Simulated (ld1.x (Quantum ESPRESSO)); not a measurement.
**Building the PAW potential for Br (Z = 35) (Wu–Cohen, scalar-relativistic).**

* Element: bromine
* Generator: ld1.x (Quantum ESPRESSO) 7.5
* Type: PAW
* Functional: Wu–Cohen
* Relativity: scalar-relativistic
* Frozen core: [Ar]
* Valence charge: 17
* Reference configuration: 3d10 4s1.5 4p5.5
* Partial waves: 4s (bound): rcut 1.15, rcutus 1.35 bohr; 4s channel at -0.3 Ry: rcut 1.15, rcutus 1.35 bohr; 4p (bound): rcut 1.35, rcutus 1.50 bohr; 4p channel at 4.6 Ry: rcut 1.35, rcutus 1.50 bohr; 3d (bound): rcut 0.85, rcutus 0.90 bohr; 3d channel at -4.25 Ry: rcut 0.85, rcutus 0.90 bohr
* Local potential: all-electron potential smoothed inside 0.75 bohr (lloc = -1)
* Core correction: Bessel-smoothed model core inside 0.90 bohr
* Augmentation charge: BG, radius 0.90 bohr

All-electron outer shells of the reference configuration (Wu–Cohen, scalar-relativistic, ld1.x):

```tsv
shell	level (eV)	outermost node (bohr)	outermost maximum (bohr)
3s	-238.55	0.23	0.48
3p	-174.15	0.21	0.48
3d	-67.50	–	0.43
4s	-20.56	0.67	1.41
4p	-8.16	0.70	1.66
```

(1) Does this generation succeed?

Results:

(1) No. ld1.x (Quantum ESPRESSO) 7.5 stopped with "compute_chi: chi too large beyond r_c": the function χ = (ε − T − V_loc)φ does not vanish beyond the cutoff radius.

The run behind this lasted 0.84 s of wall time on one thread (processor not recorded).
